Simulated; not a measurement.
Results of a calculation; reference values are marked as such.
Species: Ta I. Configuration: [Xe] 4f14 5d3 6s2. Level of theory: Dirac Kohn-Sham, PBE, spin-unpolarised, spherical densities, point nucleus; open shells fill j = l - 1/2 first (a radial shooting solver on a logarithmic mesh with Libxc functionals).

Radial electron density D(r) = 4 pi r^2 rho(r):

r (bohr)  D(r) (e/bohr)
0.003727          46.09
0.005051          63.55
0.0069            82.44
0.009352          97.26
0.01278           103.2
0.01731           98.46
0.02347           91.46
0.03206           97.92
0.04345           120.3
0.05936           132.8
0.08044           115.0
0.109             103.2
0.1489            120.3
0.2019            104.0
0.2736            64.31
0.3737            69.53
0.5065            66.04
0.692             35.13
0.9378            18.93
1.271             11.50
1.736             5.127
2.353             2.284
3.189             1.243
4.357            0.4913
5.905            0.1074
8.067           0.01005
10.93         0.0003528

D(r) has 4 maxima, at r = 0.0128, 0.0575, 0.160, 0.428 bohr, and minima at 0.0248, 0.104, 0.301 bohr, inside which lie 2.02, 11.14, 29.82 electrons.

Run time: the calculation behind this needed 0.27 s (wall time) on one thread (processor not recorded).
